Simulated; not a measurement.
Isoelectronic series with 24 electrons, each ion in its NIST ground configuration. Calculated with a radial shooting solver on a logarithmic mesh with Libxc functionals: Dirac Kohn-Sham, PBEsol, spin-unpolarised, spherical densities, finite nucleus; open shells fill j = l - 1/2 first; Fermi nuclear charge, rms radius of each element as measured or else 0.836 A^(1/3) + 0.57 fm. Total energies (hartree) and mean radii <r> (bohr):

ion,configuration,E (hartree),3d5/2,3d3/2
Lu47+,[Ar] 3d6,-12783.0110,0.1818,0.1780
Os52+,[Ar] 3d6,-14931.6249,0.1670,0.1630
Tl57+,[Ar] 3d6,-17288.2286,0.1544,0.1501
Rn62+,[Ar] 3d6,-19867.9098,0.1436,0.1390
Pa67+,[Ar] 3d6,-22690.4089,0.1341,0.1293
Cm72+,[Ar] 3d6,-25778.4029,0.1258,0.1208
Md77+,[Ar] 3d6,-29162.0888,0.1184,0.1132
Sg82+,[Ar] 3d6,-32879.2829,0.1118,0.1063

Run times: 8 timed runs behind this needed 0.06 s of wall time each, on one thread (processor not recorded).
